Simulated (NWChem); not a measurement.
C5H4O; SMILES C#CC1=CCO1

```xyz
10

C     -0.0482     2.6749     0.0000
C      0.0204     1.4638     0.0000
C      0.1074     0.0508     0.0000
C      1.0593    -0.9071     0.0000
C     -0.0746    -1.8880     0.0000
O     -1.0003    -0.7701     0.0000
H     -0.1096     3.7480     0.0000
H      2.1442    -0.9459     0.0000
H     -0.2093    -2.5038    -0.9040
H     -0.2093    -2.5038     0.9040
```
Atoms are numbered in this order, from 1.

Results from NWChem. Pople sets run with spherical d functions. All runs use the structure optimised with PBE0/def2-SVP. Total energies compare along this basis series because the functional is fixed.

```csv
level,basis functions,energy (Ha),highest occupied level (eV),orbital gap (eV),dipole (D),relative time
TPSS/STO-3G,34,-264.7027,-2.79,4.01,0.72,1
TPSS/3-21G,62,-266.5704,-5.17,3.85,1.32,1
TPSS/6-31G*,92,-268.0582,-5.12,3.83,1.23,4
TPSS/6-311G**,132,-268.1318,-5.38,3.82,1.23,6
```

The last column is a rough cost ratio, cheapest run = 1.
